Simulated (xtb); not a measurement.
C4H9O2, doublet, geometry from GFN2-xTB.

Input for xtb:
```
$ xtb mol.xyz --gfn 1 --uhf 1 --etemp 1000 --json

# file mol.xyz
15

C      2.44429592    -1.02503628    -0.30093565
O      1.31720491    -0.30874313    -0.56583977
C      0.46397681    -0.08288066     0.52738845
C     -0.78368637     0.65746024     0.03894765
C     -1.61108653    -0.22008434    -0.89623149
O     -1.50290815     1.02973766     1.19642637
H      2.49044820    -1.62960395     0.58697247
H      3.00838206    -1.27513126    -1.17673703
H      0.96317964     0.52974000     1.29056499
H      0.16839632    -1.03268951     0.99436903
H     -0.45232858     1.55679033    -0.50523325
H     -1.98942224    -1.08474277    -0.35488689
H     -2.45322875     0.33792816    -1.30164553
H     -0.98643999    -0.55931603    -1.71727797
H     -2.34435957     1.41231493     0.92416785
```

Task: What does this run give for the total energy (a free energy at this electronic temperature), partial charges in atom order?

Result: 
| Property | Value |
|---|---|
| total energy (a free energy at this electronic temperature) | -22.6306 Eh |
| partial charges in atom order | C1 0.10, O2 -0.40, C3 0.19, C4 0.22, C5 -0.11, O6 -0.57, H7 0.01, H8 0.03, H9 0.04, H10 0.03, H11 0.02, H12 0.04, H13 0.03, H14 0.05, H15 0.34 |
